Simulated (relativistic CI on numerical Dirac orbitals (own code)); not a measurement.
## One change at a time: Ts49+

Base calculation: Dirac-Coulomb-Breit CI, KLI orbitals optimised for each configuration, model QED, unscaled Slater integrals.

Configurations in the expansion (outside the closed core [Kr] 4d10 4f14): 5s²5p⁶, 5s²5p⁵5d, 5s²5p⁵5f, 5s5p⁶5d, 5s²5p⁵5g, 5s5p⁶5f, 5s²5p⁵6s, 5s5p⁶5g, 5p⁶5d², 5p⁵5d³, 5p⁵5d²5f, 5p⁵5d²5g, 5p⁵5d²6s. Double excitations out of closed p, d and f shells are left out; levels of such configurations are missing from the list, as are those of other unlisted configurations, and high levels can miss mixing partners.

The lowest level and the first level of each name with at least 55 % of one term (blank where a level has no safe partner in the second run):

```tsv
Level	Base (eV)	Shift (eV)
5s²5p⁶ ¹S0	0.000	0.000
5s²5p⁵5d ³P°0	177.675	+0.703
5s²5p⁵5d ³P°1	183.527	+0.701
5s²5p⁵5d ³F°4	236.855	+0.616
5s²5p⁵5d ³D°3	244.340	+0.615
5s²5p⁵5d ¹P°1	262.670	+0.617
5s²5p⁵5f ³D1	471.340	+0.768
5s²5p⁵5f ³D2	476.835	+0.760
5s²5p⁵5f ³G4	477.163	+0.759
5s²5p⁵5f ³G5	490.089	+0.708
5s²5p⁵5f ³F4	496.636	+0.708
5s²5p⁵5f ¹D2	499.920	+0.714
5s²5p⁵5d ³F°2	537.982	+0.816
5s²5p⁵6s ³P°2	589.879	-0.562
5s²5p⁵6s ¹P°1	593.248	-0.638
5s5p⁶5d ³D1	675.069	+2.784
5s5p⁶5d ³D2	677.916	+2.784
5s²5p⁵5g ³F°2	717.177	+0.694
5s²5p⁵5g ³F°3	720.944	+0.686
5s²5p⁵5g ³H°6	722.408	+0.671
5s²5p⁵5g ³G°4	724.694	+0.687
5s²5p⁵5g ¹G°4	726.130	+0.675
```

At this charge energies of transitions that change n are usually good to better than 1 %, and those within a shell (Δn = 0) to a few per cent.

Question: One thing was changed in a second run, which moved the levels as shown. Which?
A. QED terms removed
B. Breit term removed
C. configuration mixing switched off

Answer: A. QED terms removed. QED shifts follow the density of s (and p1/2) electrons at the nucleus, so configurations move by their count of such electrons; where none moves, the smaller shifts of p3/2 electrons and of j = l + 1/2 against j = l − 1/2 set the pattern.

LS names give the leading component of a level, which can be under half, so a name can repeat, a term be missing and a line seem to break the LS rules.

Run times: of two timed runs behind this, the shorter needed 1.5 s of wall time and the longer 2.1 s, on one thread of Arm Neoverse N1. The hosts were shared, so the times are rough.
